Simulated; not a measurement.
C5H15NSi, charge +1, doublet, at a GFN2-xTB geometry (a state made from the parent by changing its charge; the spin is typed, not shown lowest); B3LYP5/STO-3G.

Here is a job for the program.
Input:
```yaml
crystal:
  periodic: [false, false, false]
  atoms:
    - {symbol: C, position_ang: [1.66631744, -1.07735153, 0.99444772]}
    - {symbol: N, position_ang: [1.08480118, -0.23361964, 0.01038873]}
    - {symbol: C, position_ang: [1.98885817, 0.26785928, -0.96356728]}
    - {symbol: Si, position_ang: [-0.64323985, 0.18076934, 0.01632876]}
    - {symbol: C, position_ang: [-1.41705726, -1.24276067, -1.02809155]}
    - {symbol: C, position_ang: [-1.25298730, 0.10038893, 1.81315466]}
    - {symbol: C, position_ang: [-0.85183688, 1.85416241, -0.85350801]}
    - {symbol: H, position_ang: [0.90054304, -1.56308807, 1.59127681]}
    - {symbol: H, position_ang: [2.31007568, -1.83105018, 0.53277412]}
    - {symbol: H, position_ang: [2.30686906, -0.49486115, 1.66809879]}
    - {symbol: H, position_ang: [2.59397220, -0.53911882, -1.38678821]}
    - {symbol: H, position_ang: [1.45812848, 0.78326833, -1.75770856]}
    - {symbol: H, position_ang: [2.69375754, 0.97243580, -0.50549762]}
    - {symbol: H, position_ang: [-1.22567883, -2.20767513, -0.57103397]}
    - {symbol: H, position_ang: [-2.48869804, -1.08638974, -1.07851229]}
    - {symbol: H, position_ang: [-1.01627798, -1.24453578, -2.03602595]}
    - {symbol: H, position_ang: [-0.59500774, 0.64115128, 2.48762884]}
    - {symbol: H, position_ang: [-1.35343795, -0.91651183, 2.18168537]}
    - {symbol: H, position_ang: [-2.23520954, 0.55914069, 1.87949676]}
    - {symbol: H, position_ang: [-1.85589513, 2.22902150, -0.67685766]}
    - {symbol: H, position_ang: [-0.72426613, 1.79082981, -1.93056946]}
    - {symbol: H, position_ang: [-0.15689027, 2.59815918, -0.47390408]}
basis:
  gaussian:
    orbitals: STO-3G
hamiltonian:
  xc: b3lyp5
total_charge: 1
magnetization: {spin_polarized: true, initial_magnetization: 1}
```

Output, abridged:

```
Functional definition: B3LYP5
731 factors; integrals over basis functions are off by at most 4.1e-5 eV
mean field evaluation 1: about -14611.2844 eV, gradient 1.5e1 eV
mean field evaluation 2: about -14611.8179 eV, gradient 1.2e1 eV
mean field evaluation 4: about -14612.7395 eV, gradient 5.0e-1 eV
mean field evaluation 8: about -14612.6281 eV, gradient 1.8e-2 eV
mean field -14612.62814600 eV, -537.0041795704 hartree, gradient 2.6e-5 eV, S^2 0.753741; 0 other end points of the search recorded, 0 dependent functions left out
reference -14612.62841724 eV, -537.0041895383 hartree; 33, 32 occupied and 21, 22 virtual orbitals, 731 factors
Total energy: -14612.62841724 eV, -537.0041895383 hartree
```
